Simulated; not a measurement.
Reactions of `C#CO[CH2][AlH][OH]`.

Program: an electronic-structure code. Geometries: PBE0-D4/def2-TZVP. ΔE: electronic, gas phase. CBS: MP2 limit from def2 TZ/QZ plus the TZ coupled-cluster correction, frozen cores. This one scheme is used for every species. Scalar relativity is left out up to krypton. One conformer a species, not always the lowest. Close contacts that the SMILES don't draw, and that count in the energies: F···Al 2.04 Å in `[OH][AlH][S]BF`.

```
                                                           reaction  CCSD/CBS(def2) (kJ/mol)  CCSD(T)/CBS(def2) (kJ/mol)
            `C#CO[CH2][AlH][OH]` + H₂S → `[OH][AlH][CH2]S` + `C#CO`                      -22                         -18
          `C#CO[CH2][AlH][OH]` + `FBS` → `[OH][AlH][S]BF` + `C#COC`                     -122                        -119
            `C#CO[CH2][AlH][OH]` + NH₃ → `[NH2][AlH][OH]` + `C#COC`                      -90                         -82
           `C#CO[CH2][AlH][OH]` + CH₃SH → `C[S][AlH][OH]` + `C#COC`                     -105                        -100
   `C#CO[CH2][AlH][OH]` + `[F][ZnH]` → `[OH][AlH][Zn][F]` + `C#COC`                      -39                         -33
`C#CO[CH2][AlH][OH]` + `O[SiH3]` → `[OH][AlH][CH2]O[SiH3]` + `C#CO`                       38                          42
```

Largest T1 diagnostic: 0.018, for `[F][ZnH]`.

Wall-clock times of runs on species here (3 to 12 atoms): PBE0-D4/def2-TZVP relaxation (15 runs), 0.6 s to 1.7 min each; PBE0-D4/def2-TZVP vibrational analysis (13 runs), 2.9 s to 2.9 min each. They ran on 2 to 4 threads of various AMD EPYC, Arm Neoverse and Intel Xeon processors (where recorded). Some hosts were shared, and the program was a development build.
